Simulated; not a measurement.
The numbers below are computed, except where a source is named.
All-electron atom: Ge3+ in [Ar] 3d10 4s1.

Level of theory: Dirac Kohn-Sham, HCTH/407, spin-unpolarised, spherical densities, point nucleus (a radial shooting solver on a logarithmic mesh with Libxc functionals).

Energy parts (eV):
total: -57095.032
kinetic: 58297.078
electron-nucleus: -136809.109
Hartree: 23601.616
exchange-correlation: -2184.618

Orbitals (lengths in bohr, moments of r in powers of bohr; <r^-3> diverges for s and p1/2):
| orbital | occ. | eigenvalue (eV) | <r> | <1/r> | <r^-3> | <r^4> |
|---|---|---|---|---|---|---|
| 1s1/2 | 2 | -10987.54 | 0.04703 | 32.36 | - | 0.00002280 |
| 2s1/2 | 2 | -1407.463 | 0.2098 | 7.151 | - | 0.004686 |
| 2p1/2 | 2 | -1257.071 | 0.1811 | 7.114 | - | 0.003284 |
| 2p3/2 | 4 | -1225.173 | 0.1847 | 6.920 | 959.7 | 0.003506 |
| 3s1/2 | 2 | -203.6125 | 0.6234 | 2.294 | - | 0.3233 |
| 3p1/2 | 2 | -153.7427 | 0.6380 | 2.169 | - | 0.3960 |
| 3p3/2 | 4 | -149.4525 | 0.6484 | 2.122 | 130.1 | 0.4224 |
| 3d3/2 | 4 | -64.5522 | 0.7155 | 1.813 | 14.82 | 0.9715 |
| 3d5/2 | 6 | -63.9512 | 0.7202 | 1.801 | 14.40 | 0.9973 |
| 4s1/2 | 1 | -40.2311 | 1.858 | 0.7101 | - | 23.45 |
| 4p1/2 | 0 | -30.2141 | 2.154 | 0.6032 | - | 43.04 |
| 4p3/2 | 0 | -29.8416 | 2.181 | 0.5947 | 11.40 | 44.97 |
| 4d3/2 | 0 | -16.9291 | 3.056 | 0.4186 | 0.9080 | 171.8 |
| 4d5/2 | 0 | -16.8927 | 3.063 | 0.4179 | 0.8934 | 173.2 |

The highest occupied level is 4s1/2 at -40.231 eV. Summed over all electrons, <r^2> = 14.63 bohr^2, which gives a Langevin (diamagnetic) susceptibility term of -11.6 x 10^-6 cm^3/mol. For comparison, the ionisation energy in NIST's Atomic Spectra Database is 45.716 eV (measured). In exact Kohn-Sham theory the highest level is minus the ionisation energy, but local and semilocal functionals leave it too shallow, through self-interaction and a potential that decays too fast; potentials with the right tail come closer. The density falls to 0.001 e/bohr^3 at r = 3.06 bohr.

Beside tabulated values, note that spin-unpolarised runs miss the spin-polarisation part of the exchange energy of open shells.

Cost: the run behind this took 0.16 s (wall time) on one thread (processor not recorded).
